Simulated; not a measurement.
Consider the ligand exchange at the Si–O bond: `C[Si](O)(O)F` + NH₃ → `C[Si](N)(O)F` + H₂O.

Calculated with an electronic-structure code (gas phase, PBE0-D4/def2-TZVP geometries, no zero-point term in ΔE). CCSD(T)/CBS adds triple-zeta CCSD(T) − MP2 to the extrapolated MP2 energy (def2 sets, frozen cores). This one scheme is used for every species. Functionals use def2-TZVPP. Each species was taken in one conformer, which may not be the lowest.

```
         level  ΔE (kcal/mol)
        B97M-V           13.0
    r2SCANh-D4           12.2
  CAM-B3LYP-D4           12.1
           PBE           11.5
     CAM-B3LYP           12.5
       LC-ωPBE           11.3
 CCSD/def2-SVP           11.5
CCSD/CBS(def2)           11.4
```

(1) What does CCSD(T)/CBS give? (Best estimate.)

Largest T1 diagnostic among the species: 0.011.

## Answers

(1) The program gave: +11.3 kcal/mol. The listed levels differ from it by 1.7, 0.9, 0.8, 0.2, 1.2, 0.0, 0.2, 0.1 kcal/mol.

Leaving LDA and LC-ωPBE aside and taking each functional with its dispersion term where it has one, the values, not all of them listed here, spread over 2.4 kcal/mol, from revPBE-D4 to B97M-V. In def2-TZVPP, CCSD(T) changes the Hartree–Fock value by −1.5 kcal/mol (the triples alone add −0.1 kcal/mol) and MP2 changes it by −1.7 kcal/mol.

CCSD(T)/CBS has its own doubt, a few kJ/mol and more with outer-core shells, so smaller differences from it don't rank the levels.

Wall times of runs on species here (3 to 11 atoms): revPBE-D4/def2-TZVPP single point (4 runs), 0.2 to 3.6 s each on 2 to 4 threads; PBE0-D4/def2-TZVP vibrational analysis (4 runs), 0.8 s to 1.8 min each on 2 to 4 threads, plus one NVIDIA H100 GPU for one of the runs. They ran on AMD EPYC 7R13 or Intel Xeon 6975P-C (where recorded). Some hosts and some GPUs were shared, and the program was a development build.
